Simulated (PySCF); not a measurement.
Computed magnetic data of one metal complex (SC-NEVPT2 in the d shell, PySCF, with spin-orbit coupling):

```json
{"T / K": "2", "χT / cm³ K mol⁻¹": "1.831", "μeff / μB": "3.83"}
{"T / K": "5", "χT / cm³ K mol⁻¹": "1.831", "μeff / μB": "3.83"}
{"T / K": "10", "χT / cm³ K mol⁻¹": "1.831", "μeff / μB": "3.83"}
{"T / K": "20", "χT / cm³ K mol⁻¹": "1.831", "μeff / μB": "3.83"}
{"T / K": "30", "χT / cm³ K mol⁻¹": "1.832", "μeff / μB": "3.83"}
{"T / K": "50", "χT / cm³ K mol⁻¹": "1.833", "μeff / μB": "3.83"}
{"T / K": "75", "χT / cm³ K mol⁻¹": "1.834", "μeff / μB": "3.83"}
{"T / K": "100", "χT / cm³ K mol⁻¹": "1.835", "μeff / μB": "3.83"}
{"T / K": "150", "χT / cm³ K mol⁻¹": "1.837", "μeff / μB": "3.83"}
{"T / K": "200", "χT / cm³ K mol⁻¹": "1.840", "μeff / μB": "3.84"}
{"T / K": "250", "χT / cm³ K mol⁻¹": "1.842", "μeff / μB": "3.84"}
{"T / K": "300", "χT / cm³ K mol⁻¹": "1.844", "μeff / μB": "3.84"}
```

Powder magnetisation at 2 K: 0.80 μB at 0.5 T, 1.46 μB at 1 T, 2.29 μB at 2 T, 2.65 μB at 3 T, 2.89 μB at 5 T, 2.94 μB at 7 T.

Problem. Which of these complexes, all computed at model or optimised geometries, gave the data?
A. [MnF6]2- (d3, octahedral)
B. [Cr(CN)5]2- (d3, square pyramidal)
C. [CoBr4]2- (d7, square planar)
D. [Cr(H2O)4]3+ (d3, tetrahedral)

Solution. A. [MnF6]2- (d3, octahedral) has NEVPT2: 2S+1 = 4, 3.84 μB at 300 K, 3.83 μB at 10 K, 2.94 μB at 7 T. The others: [Cr(H2O)4]3+ (d3, tetrahedral) has NEVPT2: 2S+1 = 4, 3.62 μB at 300 K, 2.24 μB at 10 K, 1.19 μB at 7 T; [Cr(CN)5]2- (d3, square pyramidal) has NEVPT2: 2S+1 = 4, 3.85 μB at 300 K, 3.83 μB at 10 K, 2.94 μB at 7 T; [CoBr4]2- (d7, square planar) has NEVPT2: 2S+1 = 4, 5.82 μB at 300 K, 4.52 μB at 10 K, 2.65 μB at 7 T.

The d shell alone is too small an active space for [Cr(CN)5]2- (an active orbital has only 0.69 squared overlap with the free ion's shell): its levels, fitted parameters, g values and moments show what this model gives and aren't sound predictions.

On [MnF6]2-: An active orbital has only 0.74 squared overlap with the free ion's shell, so the metal shell alone is a small active space here.

Time and hardware: 4 timed runs behind this (inputs of 5 to 13 atoms) took 9.9 to 44 s of wall time each, on one thread of various Arm Neoverse processors. The hosts were shared with other jobs, which can slow a run.
